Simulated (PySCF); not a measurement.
**Relaxation of singlet [LrCl2]+**

These are results of PySCF, B3LYP, basis Lr Stuttgart RSC 1997 with ECP60, Cl def2-SVP (scalar-relativistic core potentials, no spin–orbit coupling, density fitting), not measurements. A (50,194) grid was used.

A start displaced from a saddle point along its imaginary mode, of C2v symmetry, held to at least that symmetry:

```xyz
3
charge 1 multiplicity 1, angstrom
Lr    0.0000    0.0667    0.0000
Cl    0.0000   -0.2500    2.4176
Cl    0.0000   -0.2500   -2.4176
```

Problem. What does it relax to?

Solution. It ends at C2v with Lr–Cl 2.358 Å (×2); Cl–Lr–Cl 108.6° (after a last refinement on a finer grid). A frequency run shows a minimum. Other isomers or separated fragments may lie lower.

Problem. How much energy is released, and in how many steps?

Solution. 57.9 kJ/mol in 9 steps.

With an element this heavy the missing spin–orbit coupling can shift these numbers.

Cost: of two timed runs behind this (inputs of 3 atoms), the shorter took 33 s of wall time and the longer 36 s, on 4 threads (processor not recorded).
